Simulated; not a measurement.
A set of 12 reactions (ligand exchange), with CCSD(T)/CBS values in kJ/mol:

```csv
reaction,ΔE
`BN([SiH2][SiH3])[SiH2]Cl` + `CNC` → `BN(C)C` + `[SiH3][SiH2]N[SiH2]Cl`,-40.3
`O[SiH](O)O[Si](O)(F)F` + `O[SiH](S)Cl` → `O[SiH](O)S[SiH](O)Cl` + `O[Si](O)(F)F`,67.1
`[AlH2][O][SiH2][AlH2]` + `C/C=C/S` → `C/C=C\[S][AlH2]` + `O[SiH2][AlH2]`,44.4
`O[SiH2]O[SiH](O)O` + `CO[SiH2]N` → `CO[SiH2]N[SiH2]O` + `O[SiH](O)O`,57.7
`[AlH2][CH]1O[SiH2][SiH2]1` + `O[SiH](O)[SiH3]` → `O[SiH]([SiH3])[O][AlH2]` + `C1O[SiH2][SiH2]1`,-165.8
`F[SiH2][SeH]` + H₂Te → `[SeH][SiH2][TeH]` + H–F,68.4
`O[SiH2]C([SiH3])Cl` + `[OH][SnH2][Cl]` → `[SiH3][O][SnH2][Cl]` + `O[SiH2]CCl`,-103.3
`BBN` + `OCF` → `NBOCF` + BH₃,-130.8
`C[SiH2]N[SiH2]Cl` + `BNCC` → `BN(CC)[SiH2]Cl` + `C[SiH2]N`,27.8
`[OH][GeH]([F])[SiH3]` + `N[SiH2][SiH2]Cl` → `[SiH3]N[SiH2][SiH2]Cl` + `[OH][GeH2][F]`,-40.0
`CC#[C][GeH2][NH2]` + `N[SiH](O)Cl` → `[NH2][GeH2][O][SiH](N)Cl` + `C#CC`,-38.8
`C[CH2][Sn][OH]` + CH₃SH → `C[S][Sn][OH]` + `CC`,-135.7
```

Calculated with an electronic-structure code (gas phase, PBE0-D4/def2-TZVP geometries, no zero-point term in ΔE). CBS: MP2 limit from def2 TZ/QZ plus the TZ coupled-cluster correction, frozen cores. This one scheme is used for every species. Double bonds are as drawn, so ΔE can hold a change between cis and trans. DFT in def2-TZVPP. B3LYP here is the variant with VWN-RPA as its local correlation; programs differ in this. Elements past krypton have def2 core potentials. For Ge, Se, Sn, Te outer-core shells are correlated without core-valence functions, which leaves a few kJ/mol of doubt a bond. Scalar relativity is left out up to krypton. Each species was taken in one conformer, which may not be the lowest.

(1) Give the mean, mean absolute and largest difference (level minus CCSD(T)/CBS, kJ/mol) for: PBE-D4, PBE0-D4, B3LYP-D4, ωB97X-V, B2PLYP, PBE, r2SCAN, PBE0, MP2/def2-TZVPP, SCS-MP2/def2-TZVPP, CCSD/def2-TZVPP, HF/def2-QZVPP, MP2/def2-QZVPP, CCSD/CBS(def2). (Best estimate.)

The largest T1 diagnostic in the set is 0.016, for `C[S][Sn][OH]` (customary mark 0.02).

CCSD(T)/CBS is a level of theory with its own doubt, and the functionals carry their triple-zeta basis error, so these figures describe this set and don't rank the functionals.

Answers

(1) The program gave:
```json
{"level": "PBE-D4", "mean": "2.2", "mean absolute": "10.8", "largest": "17.5"}
{"level": "PBE0-D4", "mean": "0.7", "mean absolute": "7.1", "largest": "-11.2"}
{"level": "B3LYP-D4", "mean": "1.4", "mean absolute": "4.1", "largest": "13.3"}
{"level": "ωB97X-V", "mean": "1.5", "mean absolute": "2.2", "largest": "11.8"}
{"level": "B2PLYP", "mean": "2.4", "mean absolute": "5.6", "largest": "15.1"}
{"level": "PBE", "mean": "4.6", "mean absolute": "10.4", "largest": "22.4"}
{"level": "r2SCAN", "mean": "1.3", "mean absolute": "4.4", "largest": "10.2"}
{"level": "PBE0", "mean": "2.9", "mean absolute": "6.8", "largest": "14.6"}
{"level": "MP2/def2-TZVPP", "mean": "-2.1", "mean absolute": "2.8", "largest": "-8.2"}
{"level": "SCS-MP2/def2-TZVPP", "mean": "-0.2", "mean absolute": "5.1", "largest": "9.3"}
{"level": "CCSD/def2-TZVPP", "mean": "2.3", "mean absolute": "5.0", "largest": "12.5"}
{"level": "HF/def2-QZVPP", "mean": "2.7", "mean absolute": "18.5", "largest": "38.2"}
{"level": "MP2/def2-QZVPP", "mean": "-2.9", "mean absolute": "3.3", "largest": "-7.7"}
{"level": "CCSD/CBS(def2)", "mean": "0.9", "mean absolute": "2.7", "largest": "6.9"}
```

Wall-clock times of runs on species here (2 to 15 atoms): PBE-D4/def2-TZVPP single point (48 runs), 0.2 to 16 s each on 2 to 4 threads, plus one NVIDIA H100 GPU for 7 of the runs; B3LYP-D4/def2-TZVPP single point (48 runs), 0.25 to 14 s each on 2 to 4 threads, plus one NVIDIA H100 GPU for 7 of the runs; wB97X-V/def2-TZVPP single point (48 runs), 0.4 to 18 s each on 2 to 4 threads, plus one NVIDIA H100 GPU for 7 of the runs; MP2/def2-QZVPP single point (38 runs), 4.2 to 62 s each on 2 to 4 threads, plus one NVIDIA H100 GPU for 7 of the runs; PBE0-D4/def2-TZVP relaxation (48 runs), 0.76 s to 4.3 min each on 2 to 4 threads, plus one NVIDIA H100 GPU for 10 of the runs; PBE0-D4/def2-TZVP vibrational analysis (35 runs), 1.2 s to 6.3 min each on 2 to 4 threads, plus one NVIDIA H100 GPU for 2 of the runs. They ran on various AMD EPYC, Arm Neoverse and Intel Xeon processors (where recorded). Some hosts and some GPUs were shared, so the times are rough. The program was a development build.
